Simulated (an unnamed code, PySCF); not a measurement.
Ga(H)2(Me)(PH3) (CH8GaP), SMILES P.[CH3][GaH2] (of its parts, which are bonded in the computed structure), neutral, multiplicity 1. Atoms are numbered in the order given.

```xyz
11

Ga    -0.5637    -0.2051     0.6404
H     -0.0012    -1.3972     1.5058
H     -1.9578    -0.4080    -0.0681
C      0.0487     1.6397     1.0385
H     -0.4866     2.0041     1.9318
H     -0.1712     2.3435     0.2198
H      1.1259     1.6875     1.2645
P      0.8517    -0.6918    -1.4247
H      2.2686    -0.6565    -1.3298
H      0.7193     0.1278    -2.5774
H      0.7335    -1.9511    -2.0694
```
Charge 0, spin multiplicity 1.

The structure is a stationary point at r2SCAN-D4/def2-SVP. The structure was generated by enumeration; whether it is a known compound was not checked.

Two levels are set side by side: PBE-D3(BJ)/def2-SVP (unnamed code) and r2SCAN-D4/def2-SVP (unnamed code). Each level has its own optimised geometry; the coordinates shown are those of the second. Frequencies come from the Hessian of PySCF at each geometry. Differences are taken from unrounded values.

```tsv
quantity	r2SCAN-D4	PBE-D3(BJ)	PBE-D3(BJ) minus r2SCAN-D4
mean bond length (Å)	1.526	1.537	0.012
bond Ga1–C4 (Å)	1.984	1.998	0.014
bond Ga1–P8 (Å)	2.550	2.567	0.016
bond Ga1–H2 (Å)	1.577	1.592	0.015
bond Ga1–H3 (Å)	1.577	1.592	0.015
bond C4–H5 (Å)	1.103	1.110	0.007
bond C4–H6 (Å)	1.102	1.108	0.007
bond C4–H7 (Å)	1.102	1.108	0.007
bond P8–H9 (Å)	1.421	1.432	0.011
bond P8–H10 (Å)	1.421	1.432	0.011
bond P8–H11 (Å)	1.420	1.431	0.011
highest harmonic wavenumber (cm⁻¹)	3139	3079	-60
mean harmonic wavenumber (cm⁻¹)	1224	1191	-33
zero-point energy (kcal/mol)	47.24	45.96	-1.28
```
